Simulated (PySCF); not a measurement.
This PySCF input asks for the NMR shieldings of `Br[SiH2]BC1CC1`, C$_{3}$H$_{8}$BBrSi; the geometry comes from GFN2-xTB.

```python
import basis_set_exchange as bse
import numpy as np
from pyscf import gto, dft
from pyscf.prop import nmr

atoms = """
Br    2.431802    1.943037   -1.372859
Si    2.484529    0.286361    0.151866
B     0.692003   -0.425488    0.450791
C    -0.548967    0.177319   -0.212308
C    -1.711114   -0.729133   -0.624344
C    -1.888808    0.174669    0.525887
H     3.148662    0.962383    1.271928
H     3.492791   -0.599247   -0.441161
H     0.547931   -1.349150    1.164229
H    -0.432842    1.035480   -0.869655
H    -1.609321   -1.787685   -0.437501
H    -2.194175   -0.493291   -1.560037
H    -1.911732   -0.251798    1.517511
H    -2.501438    1.056069    0.413488
"""
names = dict.fromkeys(["Br", "Si", "B", "C", "H"], "pcSseg-1")
basis = {el: gto.basis.parse(bse.get_basis(n, elements=[el], fmt="nwchem")) for el, n in names.items()}
mol = gto.M(atom=atoms, basis=basis, charge=0, verbose=0)
mf = dft.RKS(mol, xc="PBE0")
mf.grids.level = 2
mf.grids.alignment = dft.numint.BLKSIZE   # the property module wants whole blocks of grid points
mf.conv_tol = 1e-9
mf.kernel()

calc = nmr.RKS(mf)   # GIAO
C = mf.mo_coeff
Co = C[:, mf.mo_occ > 0]
resp = mf.gen_response(singlet=True, hermi=2)
def vind(x):   # induced exchange potential for any number of trial vectors
    d = np.einsum("pi,xij,qj->xpq", C, 2 * x.reshape(-1, C.shape[1], Co.shape[1]), Co, optimize=True)
    return np.einsum("xpq,pi,qj->xij", resp(d - d.transpose(0, 2, 1)), C, Co, optimize=True).ravel()
mo1, _ = nmr.rhf.solve_mo1(calc, with_cphf=vind)
sigma = calc.kernel(mo1)
for i, s in enumerate(sigma):   # ppm
    w = np.linalg.eigvalsh((s + s.T) / 2)
    print("%2d %-2s iso %8.1f  s11 %8.1f  s22 %8.1f  s33 %8.1f" % (i, mol.atom_pure_symbol(i), w.mean(), *w))
```

Q: Give the expected output.

A: 
```
 0 Br iso   2906.2  s11   2826.9  s22   2897.9  s33   2993.8
 1 Si iso    387.1  s11    297.8  s22    393.6  s33    469.8
 2 B  iso      0.1  s11    -99.5  s22    -24.3  s33    124.1
 3 C  iso    157.7  s11     90.2  s22    184.7  s33    198.2
 4 C  iso    167.1  s11    142.3  s22    176.0  s33    183.1
 5 C  iso    167.1  s11    142.1  s22    175.9  s33    183.2
 6 H  iso     26.2  s11     21.2  s22     24.4  s33     32.8
 7 H  iso     26.2  s11     21.0  s22     24.5  s33     33.0
 8 H  iso     23.4  s11     14.4  s22     27.2  s33     28.5
 9 H  iso     29.3  s11     21.7  s22     28.1  s33     38.2
10 H  iso     30.3  s11     24.9  s22     26.9  s33     39.2
11 H  iso     30.1  s11     24.6  s22     26.9  s33     38.7
12 H  iso     30.3  s11     24.8  s22     26.9  s33     39.2
13 H  iso     30.1  s11     24.6  s22     26.9  s33     38.8
```

These numbers come from an equivalent density-fitted implementation of the same equations, which agrees with the script to about 0.01 ppm for H and up to a few tenths of a ppm for heavy atoms, so last digits may differ.

Relativistic effects, spin–orbit coupling among them, are left out; they matter for Br and for the light atoms bonded to it.

Size and cost of the density-fitted run: 173 basis functions, 49 s wall time on 1 thread of an Arm Neoverse N1, shared host; peak memory 0.74 GiB.
